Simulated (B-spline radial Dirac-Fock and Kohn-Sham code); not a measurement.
**Two-hole binding energies of Ac**

System: the Ac atom, [Rn] 6d1 7s2.

Input file task.json (cfg lists n, l and occupation; rrms is the nuclear radius in fm):

```json
{"items": [{
  "Z": 89,
  "q": 0,
  "cfg": [[1, 0, 2], [2, 0, 2], [2, 1, 6], [3, 0, 2], [3, 1, 6], [3, 2, 10], [4, 0, 2], [4, 1, 6], [4, 2, 10], [4, 3, 14], [5, 0, 2], [5, 1, 6], [5, 2, 10], [6, 0, 2], [6, 1, 6], [6, 2, 1], [7, 0, 2]],
  "A": 227,
  "rrms": 5.6697,
  "do": ["binding", "quiet", "double"]
}]}
```

Command: `python xray_run.py task.json out`

The computed values come from a radial finite-basis atomic code: Dirac-Fock (average of configuration) total-energy differences with a finite nucleus, the Breit interaction including its frequency dependence, and self-energy and vacuum-polarisation corrections. U is the two-hole binding energy less the two single-hole energies, the effective repulsion of the holes after relaxation. Each two-hole energy is an average over J within one jj subconfiguration.

```
          holes  E(a) (eV)  E(b) (eV)  E(ab) (eV)  U (eV)
           1s⁻²   106758.9   106758.9    215419.3  1901.4
   1s⁻¹ 3p3/2⁻¹   106758.9     3929.8    110827.1   138.3
   1s⁻¹ 3d5/2⁻¹   106758.9     3228.4    110113.0   125.6
           2s⁻²    19859.5    19859.5     40019.0   299.9
   2s⁻¹ 2p1/2⁻¹    19859.5    19089.3     39238.4   289.6
        2p1/2⁻²    19089.3    19089.3     38575.6   397.0
   2s⁻¹ 2p3/2⁻¹    19859.5    15877.5     35995.0   257.9
        2p3/2⁻²    15877.5    15877.5     32051.4   296.4
   2s⁻¹ 3p1/2⁻¹    19859.5     4670.0     24659.0   129.5
2p1/2⁻¹ 3d3/2⁻¹    19089.3     3378.9     22596.9   128.7
2p3/2⁻¹ 3d3/2⁻¹    15877.5     3378.9     19387.9   131.5
        3d3/2⁻²     3378.9     3378.9      6854.8    97.0
        3d5/2⁻²     3228.4     3228.4           ?       ?
5d3/2⁻¹ 5d5/2⁻¹      91.63      85.42       193.2    16.1
```

Task: Give the missing two-hole energy and U.

Result: E(ab) = 6550.4 eV and U = 93.6 eV.
